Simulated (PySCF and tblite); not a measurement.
Computed ¹H and ¹³C shifts (ppm) of 4 molecules with 7 carbons each, averaged over conformers at 298.15 K: GIAO PBE0/6-31G* on GFN2-xTB geometries, unscaled, against TMS (¹H), TMS (¹³C) at the same level; H on other atoms than carbon is left out (PySCF, tblite).

P. ¹H: 7.66 (1H), 4.20 (2H), 3.77 (3H), 2.33 (2H), 1.73 (2H) ¹³C: 157.6 (1C), 150.3 (1C), 101.7 (1C), 64.2 (1C), 50.3 (1C), 22.5 (1C), 21.9 (1C)
Q. ¹H: 10.44 (1H), 8.05 (1H), 7.13 (1H) ¹³C: 172.9 (1C), 152.2 (1C), 135.9 (1C), 135.1 (1C), 126.6 (1C), 124.1 (1C), 115.3 (1C)
R. ¹H: 10.06 (1H), 7.99 (1H), 7.84 (1H), 7.70 (1H), 7.57 (1H) ¹³C: 180.7 (1C), 135.0 (1C), 131.8 (1C), 130.6 (1C), 129.8 (1C), 124.4 (1C), 123.9 (1C)
S. ¹H: 3.67 (1H), 3.03 (1H), 2.71 (1H), 2.39 (1H), 2.23 (1H), 2.11 (1H), 2.01 (1H), 1.94 (1H), 1.93 (1H) ¹³C: 82.6 (1C), 78.2 (1C), 75.2 (1C), 64.8 (1C), 56.0 (1C), 38.7 (1C), 18.8 (1C)

The molecules:
1. C₇H₃ClOS₂, SMILES O=Cc1c(Cl)sc2sccc12
2. C7H5BrO, SMILES O=Cc1cccc(Br)c1
3. C₇H₉FOS, SMILES C#C[C@@]1(F)CCC[S@](=O)C1
4. C₇H₁₀O₃, SMILES COC(=O)C1=COCCC1

Problem. Which spectrum belongs to which molecule?

Solution. P is 4; Q is 1; R is 2; S is 3.

Assigned:
1. [O:1]=[CH:2][c:3]1[c:4]([Cl:5])[s:6][c:7]2[s:8][cH:9][cH:10][c:11]12: ¹³C: 172.9 (C2), 152.2 (C4), 135.9 (C7), 135.1 (C11), 126.6 (C9), 124.1 (C3), 115.3 (C10) ppm.
2. [O:1]=[CH:2][c:3]1[cH:4][cH:5][cH:6][c:7]([Br:8])[cH:9]1: ¹³C: 180.7 (C2), 135.0 (C7), 131.8 (C6), 130.6 (C3), 129.8 (C9), 124.4 (C4), 123.9 (C5) ppm.
3. [CH:1]#[C:2][C@@:3]1([F:4])[CH2:5][CH2:6][CH2:7][S@:8](=[O:9])[CH2:10]1: ¹³C: 82.6 (C3), 78.2 (C1), 75.2 (C2), 64.8 (C10), 56.0 (C7), 38.7 (C5), 18.8 (C6) ppm.
4. [CH3:1][O:2][C:3](=[O:4])[C:5]1=[CH:6][O:7][CH2:8][CH2:9][CH2:10]1: ¹³C: 157.6 (C3), 150.3 (C6), 101.7 (C5), 64.2 (C8), 50.3 (C1), 22.5 (C9), 21.9 (C10) ppm.

Unscaled shifts at such levels can be off by 15 ppm or more for ¹³C and 0.8 ppm for ¹H.

For scale, the study of O=Cc1c(Cl)sc2sccc12 took 66 s on 1 thread of Arm Neoverse V1 (shared host) (rough), launched as `OMP_NUM_THREADS=1 python ens_run.py task.json out`.
